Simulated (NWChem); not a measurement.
```json
[
 {"": "A", "SMILES": "[Br][ZrH3]", "formula": "ZrH3Br", "geometry optimised at": "PBE0/def2-SVP"},
 {"": "B", "SMILES": "C(O[SiH2]Cl)=C", "formula": "C2H5ClOSi", "geometry optimised at": "PBE-D3(BJ)/def2-SVP"},
 {"": "C", "SMILES": "[SH][SnH]", "formula": "SnH2S, singlet", "geometry optimised at": "PBE0/def2-SVP"},
 {"": "D", "SMILES": "[F][Zr]([CH3])([F])[F]", "formula": "CH3F3Zr", "geometry optimised at": "PBE0/def2-SVP"}
]
```

Rank by dipole moment, lowest first, as NWChem gives it at KT2/def2-SVP; def2 core potentials past Kr. Flexible species stand in one conformer each, which need not be the lowest.

A (0.33 D), B (0.81 D), D (1.09 D), C (1.60 D)
